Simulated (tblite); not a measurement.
Parent: `[F:1][CH2:2][CH2:3][SiH2:4][SiH3:5]` with F1–C2–C3–Si4 57°, C2–C3–Si4–Si5 -65°, C2H9FSi2.

Structures optimised with GFN2-xTB, isolated species. One conformer each, not checked by frequencies here.

```tsv
coordinate of the parent	value
F1–C2	1.380 Å
C2–C3	1.514 Å
C3–Si4	1.917 Å
Si4–Si5	2.312 Å
F1–C2–C3	110.6°
C2–C3–Si4	112.1°
C3–Si4–Si5	111.2°
```

Task: How does the shared frame change in `[CH2:1]=[N:2][Si@@H:3]([SiH3:4])[CH2:5][CH2:6][F:7]` with C1–N2–Si3–Si4 107°, N2–Si3–C5–C6 -69°, Si3–C5–C6–F7 -64°, C3H10FNSi2? Atoms pair as F1 = F7, C2 = C6, C3 = C5, Si4 = Si3, Si5 = Si4 (parent first).

Result: 
| parent | relative | value in the relative | change |
| --- | --- | --- | --- |
| F1–C2 | F7–C6 | 1.381 Å | +0.001 |
| C2–C3 | C6–C5 | 1.514 Å | 0.000 |
| C3–Si4 | C5–Si3 | 1.914 Å | -0.003 |
| Si4–Si5 | Si3–Si4 | 2.314 Å | +0.002 |
| F1–C2–C3 | F7–C6–C5 | 110.4° | -0.2 |
| C2–C3–Si4 | C6–C5–Si3 | 112.2° | +0.1 |
| C3–Si4–Si5 | C5–Si3–Si4 | 113.5° | +2.3 |

No shared bond changes by more than 0.004 Å. Bonds of the relative outside the shared frame: C1=N2 1.250, N2–Si3 1.720 Å. Point group C1 → C1.

Task: How does the shared frame change in `[NH2:1][Si@H:2]([SiH3:3])[CH2:4][CH2:5][F:6]` with H–N1–Si2–Si3 -57° and 162°, N1–Si2–C4–C5 -72°, Si2–C4–C5–F6 60°, C2H10FNSi2? Atoms pair as F1 = F6, C2 = C5, C3 = C4, Si4 = Si2, Si5 = Si3 (parent first).

Result: 
```tsv
parent	relative	value in the relative	change
F1–C2	F6–C5	1.380 Å	0.000
C2–C3	C5–C4	1.514 Å	0.000
C3–Si4	C4–Si2	1.914 Å	-0.003
Si4–Si5	Si2–Si3	2.304 Å	-0.008
F1–C2–C3	F6–C5–C4	111.0°	+0.4
C2–C3–Si4	C5–C4–Si2	113.5°	+1.4
C3–Si4–Si5	C4–Si2–Si3	112.0°	+0.8
```

Of the parent's bonds, Si4–Si5 changes most (-0.008 Å). Bonds of the relative outside the shared frame: N1–Si2 1.722 Å. Point group C1 → C1.

All values are computed, not measured.

Time and hardware: 3 timed runs behind this (GFN2-xTB geometry optimisation; inputs of 14 to 17 atoms) took 0.49 to 2.9 s of wall time each, on one thread of AMD EPYC or Arm Neoverse V1. The hosts were shared with other jobs.
